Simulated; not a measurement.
Gas-phase electronic energies from the program, PBE0-D4/def2-TZVP geometries. CCSD(T)/CBS adds triple-zeta CCSD(T) − MP2 to the extrapolated MP2 energy (def2 sets, frozen cores). This one scheme is used for every species. Functionals use def2-TZVPP. B3LYP here is the variant with VWN-RPA as its local correlation; programs differ in this. HSE06 is defined as in plane-wave codes. For Ga outer-core shells are correlated without core-valence functions, which leaves a few kJ/mol of doubt a bond. Scalar relativity is left out up to krypton.

`[F][GaH][ZnH]` + `BS` → `B[S][ZnH]` + `[F][GaH2]`  (cleavage of the Zn–Ga bond)

```tsv
level	ΔE (kcal/mol)	difference from CCSD(T)/CBS
LDA (SPW92)	-10.7	0.5
PBE-D4	-8.9	2.3
revPBE-D4	-9.3	1.9
BLYP-D4	-7.7	3.5
r2SCAN-D4	-11.7	-0.5
B97M-V	-12.1	-0.9
PBE0-D4	-10.0	1.2
r2SCANh-D4	-11.8	-0.6
r2SCAN0-D4	-11.8	-0.6
HSE06-D4	-10.1	1.1
BHLYP-D4	-9.6	1.6
CAM-B3LYP-D4	-9.6	1.6
ωB97X-V	-10.9	0.3
ωB97M-V	-10.4	0.8
PBE-QIDH	-12.2	-1.0
revPBE	-7.8	3.4
BLYP	-6.5	4.7
r2SCAN	-11.6	-0.4
PBE0	-9.6	1.6
B3LYP	-7.8	3.4
r2SCANh	-11.7	-0.5
r2SCAN0	-11.7	-0.5
HSE06	-9.7	1.5
BHLYP	-9.1	2.1
CAM-B3LYP	-9.2	2.0
LC-ωPBE	-11.5	-0.3
RPA@PBE/def2-TZVPP	-10.3	0.9
HF/def2-SVP	-10.3	0.9
MP2/def2-SVP	-12.5	-1.3
CCSD/def2-SVP	-9.9	1.3
CCSD(T)/def2-SVP	-10.0	1.2
HF/def2-TZVPP	-10.3	0.9
MP2/def2-TZVPP	-13.5	-2.3
SCS-MP2/def2-TZVPP	-12.2	-1.0
CCSD(T)/def2-TZVPP	-11.4	-0.2
HF/def2-QZVPP	-10.8	0.4
MP2/def2-QZVPP	-13.6	-2.4
HF/CBS(def2)	-10.9	0.3
MP2/CBS(def2)	-13.4	-2.2
CCSD/CBS(def2)	-10.7	0.5
CCSD(T)/CBS	-11.2	0
```

Largest T1 diagnostic among the species: 0.017.

Leaving LDA and LC-ωPBE aside and taking each functional with its dispersion term where it has one, the values spread over 4.5 kcal/mol, from PBE-QIDH to BLYP-D4. LDA lies −2.3 kcal/mol from PBE without D4. At CCSD(T), def2-SVP lies +1.2 kcal/mol from the extrapolated value and def2-TZVPP −0.2 kcal/mol. From BLYP to BHLYP (50 % exact exchange), in def2-TZVPP and without D4, ΔE moves by −2.6 kcal/mol.

Wall-clock times of runs on species here (4 to 6 atoms): CCSD(T)/def2-SVP single point (2 runs), 0.3 to 2.3 s each; LC-wPBE/def2-TZVPP single point (3 runs), 1.9 to 2.3 s each; BHLYP-D4/def2-TZVPP single point (4 runs), 0.66 to 3.1 s each; r2SCANh-D4/def2-TZVPP single point (4 runs), 0.95 to 4.7 s each; B97M-V/def2-TZVPP single point (4 runs), 1.9 to 8 s each; PBE0-D4/def2-TZVP vibrational analysis (4 runs), 8 to 61 s each. They ran on 2 threads of AMD EPYC 7R13 or Arm Neoverse V2 (where recorded). Some hosts were shared, and the program was a development build.
